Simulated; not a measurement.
Reaction (formal exchange of groups at a C–N bond): `C[NH][Ga]([NH2])[F]` + `[F][GaH][F]` → `[CH3][Ga]([F])[F]` + `[NH2][Ga]([NH2])[F]`

Program: an electronic-structure code. Geometries: PBE0-D4/def2-TZVP. ΔE: electronic, gas phase. CCSD(T)/CBS adds triple-zeta CCSD(T) − MP2 to the extrapolated MP2 energy (def2 sets, frozen cores). Functionals use def2-TZVPP. B3LYP here is the variant with VWN-RPA as its local correlation; programs differ in this. For Ga outer-core shells are correlated without core-valence functions, which leaves a few kJ/mol of doubt a bond. Scalar relativity is left out up to krypton. Each species was taken in one conformer, which may not be the lowest.

`C[NH][Ga]([NH2])[F]`:

Z-matrix (Å, degrees):
```
C
N 1 1.443
H 1 1.093 2 110.3
H 1 1.097 2 112.5 3 -119.3
H 1 1.097 2 112.2 3 118.9
Ga 2 1.800 1 127.5 3 2.2
H 2 1.006 1 114.3 3 -178.5
F 6 1.758 2 115.6 1 -179.0
N 6 1.809 2 128.1 1 -3.2
H 9 1.006 6 121.3 2 23.0
H 9 1.007 6 118.7 2 167.9
```

`[F][GaH][F]`:

Z-matrix (Å, degrees):
```
Ga
F 1 1.740
F 1 1.740 2 111.9
H 1 1.536 2 124.0 3 180.0
```

`[CH3][Ga]([F])[F]`:

Cartesian coordinates in Å:
```
C -0.148 0.039 0.943
Ga 0.141 -0.037 -0.968
F 0.164 -1.507 -1.912
F 0.425 1.352 -1.989
H -0.556 1.010 1.222
H -0.829 -0.755 1.248
H 0.804 -0.103 1.456
```

`[NH2][Ga]([NH2])[F]`:

Z-matrix (Å, degrees):
```
N
Ga 1 1.806
H 1 1.007 2 119.2
H 1 1.006 2 121.7 3 146.9
N 2 1.806 1 128.9 3 -165.1
F 2 1.758 1 115.6 3 14.9
H 5 1.006 2 121.6 1 -18.2
H 5 1.007 2 119.2 1 -165.1
```

| level | ΔE (kcal/mol) | difference from CCSD(T)/CBS |
| --- | --- | --- |
| BHLYP-D4 | -20.1 | 2.1 |
| CAM-B3LYP-D4 | -20.0 | 2.2 |
| ωB97X-V | -20.1 | 2.1 |
| revPBE | -21.1 | 1.1 |
| BLYP | -20.7 | 1.5 |
| PBE0 | -21.0 | 1.2 |
| B3LYP | -20.7 | 1.5 |
| r2SCAN0 | -21.5 | 0.7 |
| CAM-B3LYP | -20.3 | 1.9 |
| LC-ωPBE | -21.0 | 1.2 |
| RPA@PBE/def2-TZVPP | -19.3 | 2.9 |
| CCSD/def2-SVP | -16.8 | 5.4 |
| HF/def2-TZVPP | -19.1 | 3.1 |
| MP2/def2-TZVPP | -22.1 | 0.1 |
| HF/def2-QZVPP | -18.8 | 3.4 |
| MP2/def2-QZVPP | -22.7 | -0.5 |
| CCSD(T)/CBS | -22.2 | 0 |

Largest T1 diagnostic among the species: 0.015.

At CCSD(T), def2-SVP lies +5.4 kcal/mol from the extrapolated value and def2-TZVPP +1.2 kcal/mol. In def2-TZVPP, CCSD(T) changes the Hartree–Fock value by −1.9 kcal/mol (the triples alone add −0.1 kcal/mol) and MP2 changes it by −3.0 kcal/mol.

CCSD(T)/CBS has its own doubt, a few kJ/mol and more with outer-core shells, so smaller differences from it don't rank the levels.

Wall times of runs on species here (4 to 11 atoms): LC-wPBE/def2-TZVPP single point (4 runs), 0.65 to 3.3 s each; BHLYP-D4/def2-TZVPP single point (4 runs), 0.75 to 4 s each; B3LYP-D4/def2-TZVPP single point (4 runs), 0.95 to 6 s each; MP2/def2-QZVPP single point (3 runs), 17 to 31 s each; CCSD(T)/def2-QZVPP single point, 33 s; PBE0-D4/def2-TZVP vibrational analysis (4 runs), 9 s to 3.4 min each. They ran on 4 threads of various Arm Neoverse and Intel Xeon processors (where recorded). Some hosts were shared, so the times are rough. The program was a development build.
